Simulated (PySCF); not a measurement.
Geometry (Å), X unknown:
```json
{"atom": "X1", "x": "2.40", "y": "-0.28", "z": "-1.35"}
{"atom": "C2", "x": "0.81", "y": "-0.07", "z": "-0.47"}
{"atom": "N3", "x": "0.10", "y": "-0.97", "z": "0.14"}
{"atom": "C4", "x": "-0.95", "y": "-0.23", "z": "0.59"}
{"atom": "N5", "x": "-0.90", "y": "1.04", "z": "0.29"}
{"atom": "O6", "x": "0.28", "y": "1.15", "z": "-0.42"}
{"atom": "H7", "x": "-1.78", "y": "-0.64", "z": "1.16"}
```

Total charge 0, multiplicity 1, PBE0-D3(BJ)/def2-SVP geometry.

GIAO shieldings of the other atoms, PBE0, dyall-v2z on X and pcJ-1 elsewhere, two-component X2C with screened spin–orbit coupling, gas phase (PySCF).

```
atoms  spin-free (ppm)  with spin–orbit (ppm)
   O6            -95.4                  -91.5
   N3            -18.6                  -18.1
   N5           -156.2                 -153.6
   C2              6.3                   28.7
   C4             19.3                   19.8
   H7            22.98                  23.01
```

The difference holds spin–orbit coupling.

What is X, and roughly what is its own shielding with spin–orbit coupling?

## Answers

X is bromine (Br); σ = 2361 ppm at X1. The compound is `C1=NOC(Br)=N1`, C2HBrN2O.

Cost: of two timed runs behind this (PBE0/pcJ-1 Br:dyall-v2z NMR shielding; inputs of 7 atoms), the shorter took 42 s of wall time and the longer 1.7 min, on one thread of AMD EPYC 7R13. The hosts were shared with other jobs.
